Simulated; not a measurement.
A set of 12 reactions (substitution), with CCSD(T)/CBS values in kJ/mol:

```tsv
reaction	ΔE
`NC[SiH2]F` + H–F → `FC[SiH2]F` + NH₃	27.7
`O=[CH][GeH2][SiH3]` + `O[SiH2][SiH3]` → `O=CO[SiH2][SiH3]` + `[SiH3][GeH3]`	-57.9
`C[C]1=[C](F)[SnH2]1` + `[OH][In]([Cl])[Br]` → `C[O][In]([Cl])[Br]` + `F[C]1=[CH][SnH2]1`	77.7
`CBCBO` + NH₃ → `CBCN` + `BO`	109.2
`FC(F)(F)Cl` + `C[SeH]` → `C[Se]C(F)(F)F` + HCl	-25.9
`C[O][Mg][O]C` + `CCCN` → `CCCNC` + `C[O][Mg][OH]`	-29.1
`C[O][Al]([F])[O]C` + `OBF` → `COBF` + `C[O][Al]([OH])[F]`	-13.0
`CCOC=O` + `C[NH][SnH]([F])[Cl]` → `CC[N](C)[SnH]([F])[Cl]` + `O=CO`	-16.1
`C=C(N)NC` + HI → `C=C(N)I` + CH₃NH₂	17.5
`N=C(N)[TeH]` + HBr → `N=C(N)Br` + H₂Te	31.1
`BN(CC)[SiH2]Cl` + `CC(C)S` → `CCSC(C)C` + `BN[SiH2]Cl`	-19.4
`BC(C)=S` + CH₃NH₂ → `CNC(C)=S` + BH₃	10.9
```

Gas-phase electronic energies from the program, PBE0-D4/def2-TZVP geometries. CCSD(T)/CBS is the MP2 limit (def2-TZVPP, def2-QZVPP) plus CCSD(T) − MP2 in def2-TZVPP, frozen cores. This one scheme is used for every species. DFT in def2-TZVPP. B3LYP here is the variant with VWN-RPA as its local correlation; programs differ in this. def2 core potentials past Kr. For Br, Ge, I, In, Mg, Se, Sn, Te outer-core shells are correlated without core-valence functions, which leaves a few kJ/mol of doubt a bond. Scalar relativity is left out up to krypton. One conformer a species, not always the lowest. Close contacts that the SMILES don't draw, and that count in the energies: S···B 2.13 Å in `BC(C)=S`.

(1) Give the mean, mean absolute and largest difference (level minus CCSD(T)/CBS, kJ/mol) for: PBE-D4, r2SCAN-D4, PBE0-D4, B3LYP-D4, ωB97X-V, ωB97M-V, B2PLYP, r2SCAN, HF/def2-TZVPP, MP2/def2-TZVPP, CCSD/def2-TZVPP, MP2/def2-QZVPP, SCS-MP2/def2-QZVPP, CCSD/CBS(def2). (Best estimate.)

The largest T1 diagnostic in the set is 0.019, for `BC(C)=S` (customary mark 0.02).

CCSD(T)/CBS is a level of theory with its own doubt, and the functionals carry their triple-zeta basis error, so these figures describe this set and don't rank the functionals.

Results:

(1) The program gave:
```json
{"level": "PBE-D4", "mean": "0.9", "mean absolute": "3.8", "largest": "13.4"}
{"level": "r2SCAN-D4", "mean": "0.2", "mean absolute": "5.0", "largest": "-11.9"}
{"level": "PBE0-D4", "mean": "0.7", "mean absolute": "4.1", "largest": "10.5"}
{"level": "B3LYP-D4", "mean": "-1.2", "mean absolute": "5.2", "largest": "-12.2"}
{"level": "ωB97X-V", "mean": "-2.2", "mean absolute": "7.0", "largest": "12.4"}
{"level": "ωB97M-V", "mean": "-1.0", "mean absolute": "4.5", "largest": "10.7"}
{"level": "B2PLYP", "mean": "-0.3", "mean absolute": "4.6", "largest": "-10.3"}
{"level": "r2SCAN", "mean": "0.4", "mean absolute": "5.4", "largest": "-12.8"}
{"level": "HF/def2-TZVPP", "mean": "-2.9", "mean absolute": "15.8", "largest": "-36.3"}
{"level": "MP2/def2-TZVPP", "mean": "0.0", "mean absolute": "2.8", "largest": "6.8"}
{"level": "CCSD/def2-TZVPP", "mean": "-0.1", "mean absolute": "4.1", "largest": "9.0"}
{"level": "MP2/def2-QZVPP", "mean": "-0.1", "mean absolute": "3.3", "largest": "7.8"}
{"level": "SCS-MP2/def2-QZVPP", "mean": "-0.9", "mean absolute": "2.0", "largest": "-7.4"}
{"level": "CCSD/CBS(def2)", "mean": "-0.2", "mean absolute": "1.8", "largest": "-4.9"}
```

Wall-clock times of runs on species here (2 to 18 atoms): PBE0-D4/def2-TZVPP single point (46 runs), 0.15 to 10 s each on 2 to 4 threads, plus one NVIDIA H100 GPU for 3 of the runs; B3LYP-D4/def2-TZVPP single point (46 runs), 0.25 to 13 s each on 2 to 4 threads, plus one NVIDIA H100 GPU for 3 of the runs; B97M-V/def2-TZVPP single point (39 runs), 0.45 to 16 s each on 2 to 4 threads, plus one NVIDIA H100 GPU for 2 of the runs; wB97M-V/def2-TZVPP single point (46 runs), 0.55 to 21 s each on 2 to 4 threads, plus one NVIDIA H100 GPU for 3 of the runs; PBE0-D4/def2-TZVP relaxation (46 runs), 0.65 to 97 s each on 2 to 4 threads, plus one NVIDIA H100 GPU for 4 of the runs; PBE0-D4/def2-TZVP vibrational analysis (38 runs), 1.2 s to 4 min each on 2 to 4 threads, plus one NVIDIA H100 GPU for 2 of the runs. They ran on various AMD EPYC, Arm Neoverse and Intel Xeon processors (where recorded). Some hosts and some GPUs were shared, so the times are rough. The program was a development build.
